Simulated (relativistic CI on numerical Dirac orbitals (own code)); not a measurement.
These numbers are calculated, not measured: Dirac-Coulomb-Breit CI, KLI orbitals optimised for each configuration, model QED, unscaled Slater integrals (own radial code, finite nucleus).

The strongest absorption lines from the ground level of an ion, among the configurations computed and to levels below about 682 eV (vacuum wavelength in nm, gf): 2.4022 (2.5), 2.7937 (6.5), 2.8151 (1.7), 2.9165 (2), 4.6865 (8), 5.2931 (2.1), 5.4097 (3.8), 5.5298 (2.5).

(1) Which ion is it?
A. Cn41+
B. Cn45+
C. Lv47+
D. Cn43+

Results:

(1) D. Cn43+ has 69 electrons and the ground level 5s2 5p6 5d 2D_3/2; the strongest line goes to 5s2 5p6 5f 2F°_5/2. The pattern of lines fixes the number of electrons, and along that sequence the line energies rise steadily with the charge (about as its square where n changes within one kind of shell, about linearly where n is kept but much faster in heavy ions where fine structure, which grows about as Z⁴, sets the gap, and irregularly where shells cross), which fixes Z. Configurations outside the model, such as inner-shell arrays, can give stronger lines. At this charge energies of transitions that change n are usually good to better than 1 %, and those within a shell (Δn = 0) to a few per cent.

LS names give the leading component of a level, which can be under half, so a name can repeat, a term be missing and a line seem to break the LS rules.

The run behind this needed 3.1 s of wall time on one thread of Intel Xeon Platinum 8259CL (Skylake/Cascade Lake). The host was shared, so the time is rough.
